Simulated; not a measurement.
Match the barriers

Saddle point of C3H9F3NSi, doublet (C₂H₉NSi (CN(C)[SiH3]) + CF₃ ([F][C]([F])[F]) → C₂H₈NSi ([CH2][N]([CH3])[SiH3]) + CHF₃ ([F][CH]([F])[F]); bonds formed: H1–C6; bonds broken: H1–C2), PBE0-D4/def2-TZVP structure:

```
17
angstrom
H 1.0027 0.5885 0.7049
C 1.1343 0.1041 -0.4257
N -0.0970 -0.3502 -0.9386
C -1.0227 0.6931 -1.3234
Si -0.6736 -1.9480 -0.5935
C 0.7143 1.1343 2.1216
F 1.0571 2.4144 2.2220
F 1.3724 0.4342 3.0396
F -0.5938 1.0182 2.3442
H 1.5580 0.9253 -1.0129
H 1.8601 -0.7009 -0.2988
H -0.5453 1.3774 -2.0332
H -1.3675 1.2829 -0.4640
H -1.8986 0.2604 -1.8106
H -1.6694 -2.2970 -1.6385
H -1.3310 -2.0807 0.7386
H 0.5000 -2.8562 -0.6315
```

Basis: def2-TZVPP, with def2-QZVPP for the basis limit; cores frozen in the correlated methods; orbitals are unrestricted. B3LYP uses VWN-RPA correlation. Extrapolation: Hartree–Fock as exp(−7.88 √X), correlation as X^−2.97. Four methods, as single points on the PBE0-D4 structures, gave these electronic barriers from the start structure: 4.0, 19.4, 42.1, 88.0 kJ/mol.

Problem. The methods were, in alphabetical order, B3LYP-D4, BHLYP-D4, BLYP-D4, HF. Which gave which? (A judgement: the text doesn't fix the answer.)

Solution. Computed: BLYP-D4 4.0; B3LYP-D4 19.4; BHLYP-D4 42.1; HF 88.0 kJ/mol. For comparison, CCSD(T) at an estimated basis limit (MP2 extrapolated from triple and quadruple zeta, plus CCSD(T) − MP2 in triple zeta) gives 38.3 kJ/mol.

No T1 diagnostic of these runs exceeds 0.016. ⟨S²⟩ of the unrestricted Hartree–Fock references: 0.75 to 0.78 (a pure state has 0.75).

Radical steps of this kind take place in plasma deposition and etching.

Labels in which every atom is bracketed show which atoms are joined, not bond orders.

For scale, one of the runs: CCSD(T)/def2-TZVPP, 385 basis functions, launched by `dft run in.yaml --threads 4 --pin off --events-out ev --progress --plain --max-ram 66560MiB --backend cuda --devices 0, --max-vram 37GiB`. The run took 3.1 min on 4 CPU threads of an AMD EPYC 7R13 and a share of one NVIDIA H100 (shared host), with 1.7 GiB of host memory at its peak.
